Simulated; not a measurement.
Two structures of CH10OSi2, singlet, reached by relaxing down either side of one saddle point (PBE0-D4/def2-TZVP). Energies are electronic, without zero-point energy. Computed with an electronic-structure code (basis: def2-TZVPP and def2-QZVPP); correlated methods freeze the cores. Extrapolation: Hartree–Fock as exp(−7.88 √X), correlation as X^−2.97. First:

```xyz
14
angstrom
Si -0.6918 -1.1689 1.2557
H 0.6210 -1.5362 1.8411
H -0.8513 -1.7541 -0.0989
H -1.7616 -1.7412 2.1244
Si -1.0087 1.1488 1.2398
H 1.8907 0.5544 -0.3882
O 1.5720 -0.2898 -0.7159
C 0.9970 -0.0876 -1.9881
H 0.0948 1.8783 0.5545
H -2.2785 1.4954 0.5437
H -1.0910 1.6656 2.6335
H 0.6202 -1.0530 -2.3258
H 1.7306 0.2716 -2.7189
H 0.1565 0.6169 -1.9566
```

Second:

Si1  (-0.942, -1.024, 0.050)
H2  (2.708, 0.369, 1.609)
H3  (-1.936, -1.260, -1.041)
H4  (-1.024, -2.133, 1.032)
Si5  (-1.441, 1.030, 1.077)
H6  (2.301, -0.104, 1.197)
O7  (0.589, -1.074, -0.560)
C8  (1.015, -0.230, -1.605)
H9  (-1.298, 2.157, 0.115)
H10  (-2.851, 1.004, 1.555)
H11  (-0.547, 1.289, 2.238)
H12  (0.377, -0.335, -2.491)
H13  (2.033, -0.511, -1.877)
H14  (1.015, 0.822, -1.299)
(Å)

(1) Which bonds change from the first to the second?

(2) Give the saddle point's structure and its height above each. (To be estimated.)

No T1 diagnostic of these runs exceeds 0.014.

Answers

(1) Si₂H₆ ([SiH3][SiH3]) + CH₄O ([CH3][OH]) → CH₈OSi₂ ([CH3][O][SiH2][SiH3]) + H₂; bonds formed: Si1–O7, H2–H6; bonds broken: Si1–H2, H6–O7.

(2) By the calculation: 37.86 kcal/mol above the first and 50.12 kcal/mol above the second (CCSD(T) at an estimated basis limit (MP2 extrapolated from triple and quadruple zeta, plus CCSD(T) − MP2 in triple zeta)).
Si1  (-0.367, -0.858, 0.577)
H2  (1.119, -0.251, 1.402)
H3  (-1.250, -1.312, -0.563)
H4  (-0.436, -1.996, 1.529)
Si5  (-1.318, 1.136, 1.329)
H6  (1.515, -0.390, 0.308)
O7  (1.062, -0.843, -0.596)
C8  (1.047, -0.193, -1.868)
H9  (-0.692, 2.252, 0.560)
H10  (-2.792, 1.224, 1.124)
H11  (-1.010, 1.344, 2.769)
H12  (0.163, -0.525, -2.410)
H13  (1.944, -0.481, -2.415)
H14  (1.015, 0.892, -1.744)
(Å)

Labels in which every atom is bracketed show which atoms are joined, not bond orders.

For scale, one of the runs: CCSD(T)/def2-TZVPP, 286 basis functions, launched by `dft run in.yaml --threads 8 --pin off --events-out ev --progress --plain --max-ram 19148MiB`. Time: 120 s of wall clock on 8 CPU threads of an Arm Neoverse V1; the host was shared. Peak host memory: 8.3 GiB.
